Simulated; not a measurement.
The cluster B₈C⁻. The state is a doublet with charge -1. Geometry PBE0-D4/def2-SVPD.

```xyz
9

C    -0.830   -0.889    0.978
B     1.823   -0.836    0.787
B     0.351   -0.139    0.128
B     1.976    0.220   -0.332
B     0.865    0.993   -1.090
B     0.451   -1.326    1.373
B    -1.682   -0.067    0.156
B    -2.255    0.954   -0.889
B    -0.699    1.090   -1.112
```

The structure comes from a short search, and lower isomers may exist.

Q: Estimate the α-spin orbital energies around the gap (eV) with PBE-D4/def2-TZVPD, PBE0-D4/def2-TZVPD.

A: 
```
orbital  PBE-D4/def2-TZVPD  PBE0-D4/def2-TZVPD
 HOMO−5              -3.07               -4.25
 HOMO−4              -2.81               -3.93
 HOMO−3              -2.10               -3.24
 HOMO−2              -1.77               -2.58
 HOMO−1              -1.52               -2.23
   HOMO              -1.07               -2.07
   LUMO               1.10                1.78
 LUMO+1               1.82                2.56
 LUMO+2               2.24                2.91
 LUMO+3               2.32                3.09
 LUMO+4               2.73                3.10
 LUMO+5               3.00                3.41
 β HOMO              -1.40               -2.08
 β LUMO               0.53                1.38
```

Wall-clock times with 9 atoms in the input: PBE0-D4/def2-TZVPD single point, 7 s; PBE-D4/def2-TZVPD single point, 8 s. They ran on one NVIDIA H100 GPU, with 2 threads of AMD EPYC 7R13. The times give a sense of scale, and aren't a controlled comparison. The hosts and some GPUs were shared, so the times are rough. The program was a development build.
